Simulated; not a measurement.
Sg5+, configuration [Rn] 5f14 6d1. All-electron calculation, scalar-relativistic Kohn-Sham, SCAN, spin-polarised, spherical densities, finite nucleus; open shells are filled with parallel spins first (spin-orbit coupling, left out, can overturn this in heavy ions); meta-GGA in the generalised Kohn-Sham scheme; Fermi nuclear charge, rms radius 5.97 fm (estimated from 0.836 A^(1/3) + 0.57 fm). Program: a radial shooting solver on a logarithmic mesh with Libxc functionals.

Unscreened Slater integrals over Kohn-Sham orbitals (cm^-1). They are taken over the spin-up orbitals.

F0(6d,6d): 110410
F2(6d,6d): 60733
F4(6d,6d): 41320
F0(6d,5f): 134780
F2(6d,5f): 43285
F4(6d,5f): 22363
G1(6d,5f): 17906
G3(6d,5f): 15262
G5(6d,5f): 12068
F0(6d,6p): 123860
F2(6d,6p): 63004
G1(6d,6p): 71424
G3(6d,6p): 45438
F0(6d,6s): 130370
G2(6d,6s): 35182
F0(5f,5f): 232610
F2(5f,5f): 117320
F4(5f,5f): 77529
F6(5f,5f): 57316
F0(5f,6p): 170730
F2(5f,6p): 71016
G2(5f,6p): 38805
G4(5f,6p): 29936
F0(5f,6s): 199660
G3(5f,6s): 56247
F0(6p,6p): 147210
F2(6p,6p): 81456
F0(6p,6s): 161030
G1(6p,6s): 97526
F0(6s,6s): 182310

Derived for the open shells (J is the average intra-shell exchange parameter used in DFT+U). 6d: Racah B = F2/49 - 5 F4/441 = 771.0 cm^-1, C = 35 F4/441 = 3279 cm^-1, C/B = 4.25, F4/F2 = 0.680, J = (F2 + F4)/14 = 7290 cm^-1.

Cost: the calculation behind this took 0.34 s (wall time) on one thread (processor not recorded).
